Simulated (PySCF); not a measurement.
CH5AlSe (SMILES [CH3][AlH][SeH]), singlet, at a GFN2-xTB geometry (such geometries of metal compounds can be far from the true shape); M062X/6-31G, COSMO(dichloromethane) in PySCF.

Here is a job for PySCF.
```python
from pyscf import gto, scf, dft, solvent

mol = gto.M(
    atom='''
Al    0.031621   -0.661465    1.021935
H    -1.241233   -1.337807    1.573067
C     1.798305   -0.799710    1.901402
H     1.760100   -1.406179    2.812949
H     2.198001    0.181830    2.186893
H     2.553620   -1.253393    1.246917
Se   -0.431273    0.503726   -0.932288
H    -1.808107    0.086162   -0.815616
''',
    basis='6-31g',
    charge=0,
    spin=0,
    verbose=4,
)

mf = dft.RKS(mol)
mf.xc = 'm062x'
mf = mf.PCM()
mf.with_solvent.method = 'COSMO'
mf.with_solvent.eps = 8.93
mf.kernel()
```

It wrote (shortened):

```
PySCF version 2.14.0

[INPUT] verbose = 4
[INPUT] num. atoms = 8
[INPUT] num. electrons = 58
[INPUT] charge = 0
[INPUT] spin (= nelec alpha-beta = 2S) = 0
[INPUT] symmetry False subgroup None
[INPUT] Mole.unit = angstrom
[INPUT] Symbol           X                Y                Z      unit          X                Y                Z       unit  Magmom
[INPUT]  1 Al     0.031621000000  -0.661465000000   1.021935000000 AA    0.059755029785  -1.249987690985   1.931177267107 Bohr   0.0
[INPUT]  2 H     -1.241233000000  -1.337807000000   1.573067000000 AA   -2.345590426772  -2.528088837526   2.972665805591 Bohr   0.0
[INPUT]  3 C      1.798305000000  -0.799710000000   1.901402000000 AA    3.398303938436  -1.511232879076   3.593129032700 Bohr   0.0
[INPUT]  4 H      1.760100000000  -1.406179000000   2.812949000000 AA    3.326106951847  -2.657293192115   5.315703212369 Bohr   0.0
[INPUT]  5 H      2.198001000000   0.181830000000   2.186893000000 AA    4.153619911520   0.343608901230   4.132628833728 Bohr   0.0
[INPUT]  6 H      2.553620000000  -1.253393000000   1.246917000000 AA    4.825642426212  -2.368569496447   2.356331630064 Bohr   0.0
[INPUT]  7 Se    -0.431273000000   0.503726000000  -0.932288000000 AA   -0.814987854920   0.951904181823  -1.761768989219 Bohr   0.0
[INPUT]  8 H     -1.808107000000   0.086162000000  -0.815616000000 AA   -3.416827033909   0.162822582345  -1.541290862813 Bohr   0.0

nuclear repulsion = 207.587432470939
number of shells = 33
number of NR pGTOs = 178
number of NR cGTOs = 59
basis = 6-31g
ecp = {}

******** <class 'pyscf.solvent._attach_solvent.PCMRKS'> ********
method = PCMRKS
initial guess = minao
damping factor = 0
level_shift factor = 0
DIIS = <class 'pyscf.scf.diis.CDIIS'>
diis_start_cycle = 1
diis_space = 8
diis_damp = 0
SCF conv_tol = 1e-09
SCF conv_tol_grad = None
SCF max_cycles = 50
direct_scf = True
direct_scf_tol = 1e-13
XC library pyscf.dft.libxc version 7.1.2
    S. Lehtola, C. Steigemann, M. J. T. Oliveira, and M. A. L. Marques,  SoftwareX 7, 1–5 (2018)
XC functionals = m062x
    Y. Zhao and D. G. Truhlar,  Theor. Chem. Acc. 120, 215 (2008)
    Y. Zhao and D. G. Truhlar,  Theor. Chem. Acc. 120, 215 (2008)
radial grids:
    Treutler-Ahlrichs [JCP 102, 346 (1995); DOI:10.1063/1.469408] (M4) radial grids

becke partition: Becke, JCP 88, 2547 (1988); DOI:10.1063/1.454033
pruning grids: <function nwchem_prune>
grids dens level: 3
symmetrized grids: False
atomic radii adjust function: <function treutler_atomic_radii_adjust>
small_rho_cutoff = 0
******** <class 'pyscf.solvent.pcm.PCM'> (In testing) ********

WARN: PCM is an experimental feature. It is still in testing.
Features and APIs may be changed in the future.

lebedev_order = 29 (302 grids per sphere)
eps = 8.93
frozen = False
Set gradient conv threshold to 3.16228e-05
Initial guess from minao.
tot grids = 102768
PCM E_diel = -0.00076782317520834
Solvent Energy = -0.00076782317520834
init E= -2683.79333570184
  HOMO = -0.302545658801683  LUMO = -0.0335503883165265  gap/eV = 7.31973
PCM E_diel = -0.0136926584871349
Solvent Energy = -0.0136926584871349
cycle= 1 E= -2684.65420939692  delta_E= -0.861  |g|= 0.381  |ddm|= 2.39
  HOMO = -0.277249176033345  LUMO = -0.00956299297310581  gap/eV = 7.28411
PCM E_diel = -0.00649893047165008
Solvent Energy = -0.00649893047165008
cycle= 2 E= -2684.67112698472  delta_E= -0.0169  |g|= 0.301  |ddm|= 0.751
  HOMO = -0.303085217515477  LUMO = -0.00915280572911259  gap/eV = 7.99831
PCM E_diel = -0.00800905857527025
Solvent Energy = -0.00800905857527025
cycle= 3 E= -2684.68856380753  delta_E= -0.0174  |g|= 0.0243  |ddm|= 0.281
  HOMO = -0.305398306644763  LUMO = -0.00749367321767647  gap/eV = 8.10640
PCM E_diel = -0.00831206605114341
Solvent Energy = -0.00831206605114341
cycle= 4 E= -2684.68872531925  delta_E= -0.000162  |g|= 0.0126  |ddm|= 0.0408
  HOMO = -0.303942591059434  LUMO = -0.00750000371661441  gap/eV = 8.06661
PCM E_diel = -0.00824617958873382
Solvent Energy = -0.00824617958873382
cycle= 5 E= -2684.68876463268  delta_E= -3.93e-05  |g|= 0.00166  |ddm|= 0.0152
  HOMO = -0.303788334432114  LUMO = -0.00760245348699762  gap/eV = 8.05963
PCM E_diel = -0.00822653676261744
Solvent Energy = -0.00822653676261744
cycle= 6 E= -2684.6887656608  delta_E= -1.03e-06  |g|= 0.000312  |ddm|= 0.00368
  HOMO = -0.303901399198593  LUMO = -0.00760639965896681  gap/eV = 8.06260
PCM E_diel = -0.00823241372630155
Solvent Energy = -0.00823241372630155
cycle= 7 E= -2684.68876571065  delta_E= -4.99e-08  |g|= 5.16e-05  |ddm|= 0.000836
  HOMO = -0.303885630629417  LUMO = -0.00760784803458359  gap/eV = 8.06213
PCM E_diel = -0.008231847142047
Solvent Energy = -0.008231847142047
cycle= 8 E= -2684.68876571262  delta_E= -1.97e-09  |g|= 6.97e-06  |ddm|= 0.000186
  HOMO = -0.303886551123599  LUMO = -0.00760749947097494  gap/eV = 8.06216
PCM E_diel = -0.00823190167895258
Solvent Energy = -0.00823190167895258
cycle= 9 E= -2684.68876571269  delta_E= -6.46e-11  |g|= 8.59e-07  |ddm|= 3.44e-05
  HOMO = -0.303886356003049  LUMO = -0.00760744915461053  gap/eV = 8.06216
PCM E_diel = -0.00823190932332753
Solvent Energy = -0.00823190932332753
Extra cycle  E= -2684.68876571269  delta_E=    0  |g|= 3.92e-07  |ddm|= 3.23e-06
converged SCF energy = -2684.68876571269
```
